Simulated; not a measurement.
Reaction (formal exchange of groups at the Si–B bond): `CB(C)[SiH3]` + `C=CC[SiH3]` → `[SiH3]/C=C/C[SiH3]` + `CBC`

Program: an electronic-structure code. Geometries: PBE0-D4/def2-TZVP. ΔE: electronic, gas phase. CCSD(T)/CBS is the MP2 limit (def2-TZVPP, def2-QZVPP) plus CCSD(T) − MP2 in def2-TZVPP, frozen cores. Each species was taken in one conformer, which may not be the lowest.

`CB(C)[SiH3]`:

Z-matrix (Å, degrees):
```
C
B 1 1.561
H 1 1.092 2 115.9
H 1 1.103 2 104.3 3 115.7
H 1 1.094 2 114.1 3 -129.1
C 2 1.560 1 120.7 3 153.1
Si 2 2.032 1 118.6 3 -25.5
H 6 1.094 2 114.5 1 17.0
H 6 1.093 2 114.8 1 145.5
H 6 1.103 2 105.1 1 -99.5
H 7 1.491 2 114.5 1 -162.0
H 7 1.493 2 111.8 1 -38.9
H 7 1.495 2 108.5 1 78.3
```

`C=CC[SiH3]`:

Cartesian coordinates in Å:
```
C -0.931 1.292 1.287
C -0.154 1.066 0.235
C -0.340 -0.029 -0.756
Si 0.939 -1.395 -0.517
H -1.809 0.685 1.487
H -0.717 2.093 1.985
H 0.716 1.702 0.083
H -0.235 0.348 -1.780
H -1.337 -0.473 -0.670
H 0.738 -2.055 0.799
H 0.819 -2.415 -1.595
H 2.311 -0.819 -0.559
```

`[SiH3]/C=C/C[SiH3]`:

```xyz
15

Si    1.860   -1.992   -0.677
C     0.247   -1.087   -0.581
C     0.165    0.243   -0.503
C    -1.088    1.034   -0.379
Si   -1.332    1.630    1.397
H     1.953   -2.802   -1.923
H     2.969   -1.001   -0.657
H     2.025   -2.929    0.469
H    -0.684   -1.655   -0.589
H     1.087    0.826   -0.490
H    -1.058    1.920   -1.022
H    -1.961    0.441   -0.666
H    -2.524    2.517    1.482
H    -0.135    2.390    1.843
H    -1.526    0.463    2.295
```

`CBC`:

Cartesian coordinates in Å:
```
C 0.144 1.301 -0.443
B 0.096 -0.255 -0.502
C -0.201 -1.152 0.736
H -0.814 1.641 -0.869
H 0.912 1.741 -1.084
H 0.211 1.724 0.562
H 0.300 -0.792 -1.560
H -0.791 -2.043 0.504
H -0.636 -0.631 1.592
H 0.780 -1.535 1.062
```

```tsv
species	CCSD(T)/CBS(def2) energy (Eh)
`CB(C)[SiH3]`	-395.38582
`C=CC[SiH3]`	-408.02402
`[SiH3]/C=C/C[SiH3]`	-698.30547
`CBC`	-105.11307
```

**Question.** Work out ΔE.

**Answer.** ΔE = (-698.30547) + (-105.11307) − (-395.38582) − (-408.02402) = -0.00870 Eh = -5.5 kcal/mol.

Largest T1 diagnostic among the species: 0.012.

From PBE to PBE0 (25 % exact exchange), in def2-TZVPP and without D4, ΔE moves by −0.8 kcal/mol.

Wall times of runs on species here (10 to 15 atoms): PBE0-D4/def2-TZVPP single point (4 runs), 2.2 to 5.5 s each; MP2/def2-QZVPP single point (4 runs), 18 to 46 s each; PBE0-D4/def2-TZVP relaxation (4 runs), 31 to 44 s each; PBE0-D4/def2-TZVP vibrational analysis (3 runs), 88 s to 3.1 min each; CCSD(T)/def2-TZVPP single point (4 runs), 39 s to 20 min each. They ran on 2 to 4 threads of various Arm Neoverse processors (where recorded). Some hosts were shared, so the times are rough. The program was a development build.
